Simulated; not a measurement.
All-electron atom: Cn in [Rn] 5f14 6d10 7s1 7p1 (a chosen configuration; the ground configuration is not known). All-electron calculation, scalar-relativistic Kohn-Sham, PBE, spin-polarised, spherical densities, finite nucleus; open shells are filled with parallel spins first (spin-orbit coupling, left out, can overturn this in heavy ions); Fermi nuclear charge, rms radius 6.07 fm (estimated from 0.836 A^(1/3) + 0.57 fm). Program: a radial shooting solver on a logarithmic mesh with Libxc functionals.

Unscreened Slater integrals over Kohn-Sham orbitals (cm^-1). They are taken over the spin-up orbitals.

\begin{tabular}{lr}
integral & value \\ \hline
F0(7p,7p) & 47966 \\
F2(7p,7p) & 24910 \\
F0(7p,6d) & 60780 \\
F2(7p,6d) & 18493 \\
G1(7p,6d) & 9459.3 \\
G3(7p,6d) & 6985.3 \\
F0(7p,7s) & 58087 \\
G1(7p,7s) & 25463 \\
F0(7p,6p) & 62649 \\
F2(7p,6p) & 11582 \\
G0(7p,6p) & 1579.0 \\
G2(7p,6p) & 2173.4 \\
F0(6d,6d) & 114860 \\
F2(6d,6d) & 60244 \\
F4(6d,6d) & 40072 \\
F0(6d,7s) & 93149 \\
G2(6d,7s) & 32975 \\
F0(6d,6p) & 133760 \\
F2(6d,6p) & 64456 \\
G1(6d,6p) & 71606 \\
G3(6d,6p) & 45027 \\
F0(7s,7s) & 82384 \\
F0(7s,6p) & 100810 \\
G1(7s,6p) & 11228 \\
F0(6p,6p) & 169130 \\
F2(6p,6p) & 92634 \\
\end{tabular}

Derived for the open shells (J is the average intra-shell exchange parameter used in DFT+U). 7p: J = F2/5 = 4982 cm^-1.

The run behind this took 0.39 s of wall time on one thread (processor not recorded).
